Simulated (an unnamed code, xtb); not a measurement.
**Relative energy of two conformers of CH3BClF**

We compare a, `FBCCl`, a singlet, with b, `FBCCl`, a singlet. Both are isolated molecules in the gas phase, relaxed with B3LYP-D3(BJ)/6-311G**.

a (Å):

```csv
atom,x (Å),y (Å),z (Å)
C,-0.5299,0.1049,-0.2185
B,-0.7782,-1.0464,0.8167
Cl,1.1893,0.1989,-0.7848
F,-2.0144,-1.1742,1.2873
H,-1.1580,-0.0257,-1.1035
H,-0.7860,1.0772,0.2098
H,0.0529,-1.8033,1.2035
```

b (Å):

| atom | x (Å) | y (Å) | z (Å) |
| --- | --- | --- | --- |
| C | 0.6492 | 1.2003 | -1.6209 |
| B | -0.5981 | 0.4876 | -0.9870 |
| Cl | 1.4925 | -0.2307 | -2.4047 |
| F | -1.7725 | 0.5786 | -1.5973 |
| H | -0.5279 | -0.1644 | 0.0055 |
| H | 1.3568 | 1.6213 | -0.9101 |
| H | 0.4309 | 1.9110 | -2.4152 |

Estimate E(b) − E(a) at the level CCSD(T)/def2-TZVP.

Too close to call at this level: CCSD(T)/def2-TZVP gives E(b) − E(a) = −0.010 eV.

Level by level:

```json
{"level": "B3LYP-D3(BJ)/6-311G**", "geometry": "B3LYP-D3(BJ)/6-311G**", "E(b) − E(a) (eV)": "0.000", "departure from the last row (eV)": "+0.011", "job, with rough time for the two": "optimisation, 24 s"}
{"level": "HF/def2-TZVP", "geometry": "B3LYP-D3(BJ)/6-311G**", "E(b) − E(a) (eV)": "+0.023", "departure from the last row (eV)": "+0.033", "job, with rough time for the two": "part of the CCSD(T) run"}
{"level": "MP2/def2-TZVP", "geometry": "B3LYP-D3(BJ)/6-311G**", "E(b) − E(a) (eV)": "−0.008", "departure from the last row (eV)": "+0.003", "job, with rough time for the two": "part of the CCSD(T) run"}
{"level": "CCSD(T)/def2-TZVP", "geometry": "B3LYP-D3(BJ)/6-311G**", "E(b) − E(a) (eV)": "−0.010", "departure from the last row (eV)": "", "job, with rough time for the two": "single point, 45 s"}
```

The largest departure from CCSD(T)/def2-TZVP is that of HF/def2-TZVP, 0.033 eV. Levels run at GFN2-xTB geometries aren't shown.

With harmonic frequencies from B3LYP-D3(BJ)/6-311G** (ideal gas, rigid rotor, one conformer each, 298.15 K, 1 atm): on the last row, ΔE + ΔZPE = +0.009 eV. A mode under 50 cm⁻¹ makes harmonic enthalpies and free energies unreliable, so none is given.

The correlated steps freeze 8 core orbitals. Run with the unnamed code; the last row on 2 threads of Arm Neoverse V2 on a shared host.
